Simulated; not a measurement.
The numbers below are computed, except where a source is named.
Species: the curium ion Cm81+. Configuration: [Ne] 3s2 3p3 (the NIST ground configuration). Level of theory: Dirac Kohn-Sham, BLYP, spin-unpolarised, spherical densities, finite nucleus; open shells fill j = l - 1/2 first; Fermi nuclear charge, rms radius 5.8153 fm (a radial shooting solver on a logarithmic mesh with Libxc functionals).

Normalised radial functions P(r) = r R(r) (large component), r in bohr:

r            2s1/2    3p1/2    3p3/2
0.000803    1.1459   0.1138   0.0102
0.0009887   1.3021   0.1367   0.0149
0.001227    1.4778   0.1657   0.0220
0.001523    1.6646   0.2017   0.0326
0.00189     1.8572   0.2465   0.0479
0.002346    2.0470   0.3027   0.0702
0.002888    2.2153   0.3704   0.1010
0.003585    2.3571   0.4583   0.1462
0.004449    2.4409   0.5681   0.2100
0.005521    2.4347   0.7040   0.2983
0.006853    2.3003   0.8693   0.4183
0.008437    2.0110   1.0571   0.5702
0.01047     1.5071   1.2775   0.7706
0.013       0.7721   1.5110   1.0140
0.01613    -0.1883   1.7302   1.2890
0.01986    -1.2749   1.8847   1.5562
0.02465    -2.4560   1.9205   1.7827
0.03059    -3.5100   1.7460   1.8736
0.03796    -4.2184   1.2790   1.7221
0.04712    -4.3938   0.4780   1.2278
0.05801    -3.9960  -0.5610   0.3909
0.072      -3.1098  -1.7358  -0.7657
0.08936    -2.0241  -2.6996  -1.9566
0.1109     -1.0654  -3.1236  -2.7990
0.1376     -0.4336  -2.8516  -2.9676
0.1695     -0.1356  -2.0817  -2.4579
0.2103     -0.0278  -1.1527  -1.5485
0.261      -0.0035  -0.4652  -0.7161
0.324      -0.0003  -0.1284  -0.2298
0.4021     0.0000  -0.0226  -0.0480

2s1/2: eigenvalue -31901 eV, 1 radial node at r = 0.0155 bohr, <r> = 0.0524 bohr, 90 % of the charge inside 0.0831 bohr. 3p1/2: eigenvalue -12517.6 eV, 1 radial node at r = 0.0521 bohr, <r> = 0.120 bohr, 90 % of the charge inside 0.181 bohr. 3p3/2: eigenvalue -11200.7 eV, 1 radial node at r = 0.0627 bohr, <r> = 0.136 bohr, 90 % of the charge inside 0.202 bohr.

Timing: the calculation behind this needed 0.07 s on one thread (processor not recorded).
